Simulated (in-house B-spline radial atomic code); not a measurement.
The numbers below are computed, except where a source is named.
Extrapolating the RPA correlation energy in partial waves: At III (At2+)

All-electron RPA on PBE orbitals from an all-electron radial atomic-structure program (B-spline basis), scalar-relativistic (spin-free one-electron X2C), finite nucleus, configuration [Xe] 4f14 5d10 6s2 6p3, highest spin. Without the two-electron picture change, the correlation of inner shells comes somewhat too large for so heavy an element. Spin-orbit coupling, left out, splits p levels strongly here. With empty states up to angular momentum L the sums are:

```tsv
L	E_c(L) (hartree)
5	-6.429748
6	-6.843836
7	-7.068840
```

For large l each further wave adds A/(l + 1/2)⁴, because the basis must build the cusp where two electrons meet.

Question: Estimate the limit from L = 6 and L = 7.

Answer: Wave 7 adds -0.225004, against a sum of (l + 1/2)⁻⁴ of 3.16049e-04, so A = -711.93. The sum over l > 7 is ζ(4, 8.5) = 6.4602e-04, close to 1/(3 × 8³) = 6.5104e-04. The tail is -0.459921 and the limit -7.52876 hartree.

Question: How good is the estimate?

Answer: A run to L = 11 sums to -7.34996 and extrapolates to -7.45136 hartree, 10.86 millihartree from the run before, so it has not settled and is itself too deep. The estimate differs from that by -77.40 millihartree, while the bare sum at L = 7 misses 382.5 millihartree (5.1 %).

Cost: 7 timed runs behind this needed 3.8 to 7.2 s of wall time each (median 5.7 s), on one thread (processor not recorded).
